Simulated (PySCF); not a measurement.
# A survey of 19F NMR shifts

Computed data (PySCF 2.14.0 with density-fitted response routines): geometry: GFN2-xTB, shielding tensors at PBE0/pcSseg-1 (GIAO). One averaged value for each set of equivalent atoms, gas phase, relativity neglected, single conformer.

Shieldings were converted by a linear fit to measured shifts: 19F: δ = 146.13 − 0.903σ +14.6 on sp3 carbon (rms 6.0 ppm, 223 shifts, 7.0 ppm with the 5 outliers that the fit left out vs CFCl3, solution or neat liquid). Occasional misses reach two or three times the rms, and more in compound classes unlike the fitted ones.

Question: Give the 19F shifts of `F[C@@H]1C[Si@H]1CC#CC(Cl)Cl`, `Fc1cccc(-n2ncc(F)n2)c1`, `C/C=C/[P@@](C)(=O)C(F)(F)F`, `C=CC[P@](C)(=O)C(F)(F)F`, `Fc1ccccc1-n1ncnc1F`.

Answer: 
```csv
compound,environment,δ (ppm)
F[C@@H]1C[Si@H]1CC#CC(Cl)Cl,fluorine on an sp3 carbon,-222.6
[F:1][c:2]1[cH:3][cH:4][cH:5][c:6](-[n:7]2[n:8][cH:9][c:10]([F:11])[n:12]2)[cH:13]1,F1: aryl fluorine,-110.9
[F:1][c:2]1[cH:3][cH:4][cH:5][c:6](-[n:7]2[n:8][cH:9][c:10]([F:11])[n:12]2)[cH:13]1,F11: aryl fluorine,-144.6
C/C=C/[P@@](C)(=O)C(F)(F)F,fluorine of a CF3 group (×3),-78.5
C=CC[P@](C)(=O)C(F)(F)F,fluorine of a CF3 group (×3),-80.3
[F:1][c:2]1[cH:3][cH:4][cH:5][cH:6][c:7]1-[n:8]1[n:9][cH:10][n:11][c:12]1[F:13],F13: aryl fluorine,-111.8
[F:1][c:2]1[cH:3][cH:4][cH:5][cH:6][c:7]1-[n:8]1[n:9][cH:10][n:11][c:12]1[F:13],F1: aryl fluorine,-121.6
```

Time and hardware: 5 timed runs behind this (PBE0/pcSseg-1 NMR shielding; inputs of 17 to 18 atoms) took 38 to 85 s of wall time each (median 53 s), on one thread of various Arm Neoverse and Intel Xeon processors (where recorded). Some hosts were shared, so the times are rough.
